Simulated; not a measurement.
Input (BLYP/def2-TZVPD):

Input:
```yaml
crystal:
  periodic: [false, false, false]
  atoms:
    - {symbol: Hg, position_ang: [0.00000000, 0.00000000, 0.00000000]}
    - {symbol: I, position_ang: [0.00000000, 0.00000000, 3.03933217]}
    - {symbol: I, position_ang: [-0.00000000, -0.00000000, -3.03933217]}
basis:
  gaussian:
    orbitals: def2-TZVPD
hamiltonian:
  xc: {name: BLYP}
total_charge: -1
magnetization: {spin_polarized: true, initial_magnetization: 1}
output: {forces: true}
```

End of the output:

```
integrals: 0.09 GiB planned
1218 factors; their error is unknown
mean field: 0.71 GiB planned
mean field evaluation 1: about -20378.9735 eV, gradient 1.5e1 eV
mean field evaluation 2: about -20377.2706 eV, gradient 2.5e1 eV
mean field evaluation 4: about -20379.9224 eV, gradient 8.4e-1 eV
mean field evaluation 8: about -20379.9086 eV, gradient 1.9e-2 eV
mean field evaluation 16: about -20377.8859 eV, gradient 6.0e0 eV
mean field -20379.90855774 eV, -748.9478254988 hartree, gradient 7.6e-6 eV, S^2 0.750928; 0 other end points of the search recorded, 0 dependent functions left out
the calculation of the forces begins
reference -20379.90887698 eV, -748.9478372305 hartree; 36, 35 occupied and 128, 129 virtual orbitals, 1218 factors
Total energy: -20379.90887698 eV, -748.9478372305 hartree
Atom 0 at     0.000000     0.000000     0.000000 Å, force    -0.000000     0.000000    -0.000000 eV/Å
Atom 1 at     0.000000     0.000000     3.039332 Å, force     0.000000    -0.000000     0.158605 eV/Å
Atom 2 at    -0.000000    -0.000000    -3.039332 Å, force     0.000000    -0.000000    -0.158605 eV/Å
Dipole moment:     0.000000     0.000000     0.000000 e Å
```

The spin state was set by rule; other spins were not relaxed.
